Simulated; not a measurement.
Two isomers of CH6O2Si2: A = `[SiH3]OC1O[SiH2]1`, B = `O=CO[SiH2][SiH3]`.

Calculated with an electronic-structure code (gas phase, PBE0-D4/def2-TZVP geometries, no zero-point term in ΔE). CBS: MP2 limit from def2 TZ/QZ plus the TZ coupled-cluster correction, frozen cores. DFT in def2-TZVPP. Each species was taken in one conformer, which may not be the lowest.

Task: Which isomer does CCSD(T)/CBS put lower? Give the gap. (An estimate is asked.)

Result: Computed: B, by 83.5 kJ/mol.

Task: Give E(B) − E(A) in kJ/mol with HF/def2-TZVPP, B2PLYP, CCSD(T)/def2-TZVPP, LDA (SPW92), r2SCAN-D4, PBE-D4, BLYP-D4. (An estimate is asked.)

Result: Computed: HF/def2-TZVPP -110.9, B2PLYP -90.2, CCSD(T)/def2-TZVPP -89.4, LDA (SPW92) -78.7, r2SCAN-D4 -89.0, PBE-D4 -96.0, BLYP-D4 -97.7. None reverses the order clearly.

Task: Does the order hold for the free energy at 298.15 K (harmonic terms from PBE0-D4)? (Best estimate.)

Result: The calculation gave: Yes: G(B) − G(A) = -87.8 kJ/mol, for one conformer each.

Largest T1 diagnostic: 0.016.

At CCSD(T), def2-SVP lies −44.0 kJ/mol from the extrapolated value and def2-TZVPP −6.0 kJ/mol. In def2-TZVPP, CCSD(T) changes the Hartree–Fock value by +21.5 kJ/mol (the triples alone add +0.1 kJ/mol) and MP2 changes it by +31.9 kJ/mol.

Wall times of runs on species here (11 atoms): BLYP-D4/def2-TZVPP single point (2 runs), 2.2 to 2.3 s each; PBE0-D4/def2-TZVPP single point (2 runs), 3.2 to 3.3 s each; PBE0-D4/def2-TZVP relaxation (2 runs), 33 to 45 s each; CCSD(T)/def2-TZVPP single point (2 runs), 2.9 to 3 min each. They ran on 4 threads of Arm Neoverse V1 or Arm Neoverse V2. The hosts were shared with other jobs. The program was a development build.
